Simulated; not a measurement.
Reactions of `[NH2][Zn][B](F)Cl`.

Calculated with an electronic-structure code (gas phase, PBE0-D4/def2-TZVP geometries, no zero-point term in ΔE). CCSD(T)/CBS adds triple-zeta CCSD(T) − MP2 to the extrapolated MP2 energy (def2 sets, frozen cores). This one scheme is used for every species. def2 core potentials past Kr. For Br, Te outer-core shells are correlated without core-valence functions, which leaves a few kJ/mol of doubt a bond. Scalar relativity is left out up to krypton. Each species was taken in one conformer, which may not be the lowest.

```tsv
reaction	CCSD/CBS(def2) (kJ/mol)	CCSD(T)/CBS(def2) (kJ/mol)
`[NH2][Zn][B](F)Cl` + `SC[TeH]` → `[NH2][Zn][CH2][TeH]` + `FB(S)Cl`	-120	-121
`[NH2][Zn][B](F)Cl` + `B[O][AlH][OH]` → `[BH2][Zn][NH2]` + `[OH][AlH][O]B(F)Cl`	4	7
`[NH2][Zn][B](F)Cl` + `CC(C)NC(C)C` → `CC(C)NB(F)Cl` + `C[CH](C)[Zn][NH2]`	-153	-151
`[NH2][Zn][B](F)Cl` + `N=C=O` → `O=C=NB(F)Cl` + `[NH2][ZnH]`	-106	-104
`[NH2][Zn][B](F)Cl` + `BBr` → `FB(Cl)Br` + `[BH2][Zn][NH2]`	33	34
```

Largest T1 diagnostic: 0.018, for `N=C=O`.

Wall times of runs on species here: PBE0-D4/def2-TZVP vibrational analysis (13 runs), 16 s to 5.1 min each. They ran on 2 to 4 threads of various Arm Neoverse and Intel Xeon processors (where recorded). Some shared hosts; development build.
